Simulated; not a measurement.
The numbers below are computed, except where a source is named.
Fm75+, 25 electrons, occupied as [Ar] 3d7. Level of theory: non-relativistic Kohn-Sham, LDA (Slater exchange, Perdew-Wang correlation), spin-unpolarised, spherical densities, point nucleus; relativity is left out, which matters for an element this heavy (a radial shooting solver on a logarithmic mesh with Libxc functionals).

Unscreened Slater integrals over Kohn-Sham orbitals (hartree).

F0(3d,3d): 7.4421
F2(3d,3d): 3.8718
F4(3d,3d): 2.5106
F0(3d,3p): 6.7513
F2(3d,3p): 3.2132
G1(3d,3p): 3.2602
G3(3d,3p): 2.2265
F0(3d,3s): 6.4964
G2(3d,3s): 2.2767
F0(3d,2p): 9.3448
F2(3d,2p): 3.0105
G1(3d,2p): 2.9004
G3(3d,2p): 1.6815
F0(3p,3p): 6.3518
F2(3p,3p): 3.1999
F0(3p,3s): 6.1424
G1(3p,3s): 3.8922
F0(3p,2p): 8.3705
F2(3p,2p): 2.1711
G0(3p,2p): 0.84088
G2(3p,2p): 0.94080
F0(3s,3s): 5.9746
F0(3s,2p): 7.8341
G1(3s,2p): 0.80837
F0(2p,2p): 17.206
F2(2p,2p): 8.2677

Derived for the open shells (J is the average intra-shell exchange parameter used in DFT+U). 3d: Racah B = F2/49 - 5 F4/441 = 0.05055 hartree, C = 35 F4/441 = 0.1993 hartree, C/B = 3.94, F4/F2 = 0.648, J = (F2 + F4)/14 = 0.4559 hartree.

The run behind this took 0.05 s on one thread (processor not recorded).
